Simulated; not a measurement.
The numbers below are computed, except where a source is named.
U+, configuration [Rn] 5f4 7d1 (not the ground configuration). Level of theory: scalar-relativistic Kohn-Sham, r2SCAN, spin-polarised, spherical densities, finite nucleus; open shells are filled with parallel spins first (spin-orbit coupling, left out, can overturn this in heavy ions); meta-GGA in the generalised Kohn-Sham scheme; Fermi nuclear charge, rms radius 5.8571 fm (a radial shooting solver on a logarithmic mesh with Libxc functionals).

Radial electron density D(r) = 4 pi r^2 rho(r):

```
   r/bohr * D(r) (the largest magnitude, 179, reaches the edge; | marks zero)
 0.001276 |        *
 0.001521 |          *
 0.001799 |             *
 0.002129 |                *
 0.002538 |                   *
 0.003003 |                       *
 0.003552 |                           *
 0.004202 |                              *
  0.00501 |                                  *
 0.005927 |                                     *
 0.007011 |                                       *
  0.00836 |                                        *
  0.00989 |                                       *
   0.0117 |                                      *
  0.01384 |                                    *
   0.0165 |                                   *
  0.01952 |                                   *
  0.02309 |                                      *
  0.02754 |                                            *
  0.03257 |                                                  *
  0.03853 |                                                      *
  0.04558 |                                                      *
  0.05435 |                                                  *
   0.0643 |                                             *
  0.07606 |                                           *
  0.09069 |                                              *
   0.1073 |                                                   *
   0.1269 |                                                    *
   0.1501 |                                             *
    0.179 |                                   *
   0.2118 |                               *
   0.2505 |                                   *
   0.2987 |                                     *
   0.3534 |                                *
    0.418 |                      *
   0.4945 |               *
   0.5896 |            *
   0.6975 |           *
   0.8251 |         *
   0.9839 |      *
    1.164 |    *
    1.377 |   *
    1.629 |  *
    1.942 | *
    2.297 |*
    2.718 |*
     3.24 *
    3.833 *
    4.535 *
    5.364 *
    6.396 *
    7.566 *
    8.951 *
    10.67 *
    12.63 *
    14.94 *
    17.67 *
```

D(r) has 5 maxima, at r = 0.00856, 0.0424, 0.118, 0.292, 7.51 bohr, and minima at 0.0173, 0.0748, 0.208, 4.72 bohr, inside which lie 1.84, 10.85, 30.06, 90.05 electrons.

The calculation behind this took 0.41 s of wall time on one thread (processor not recorded).
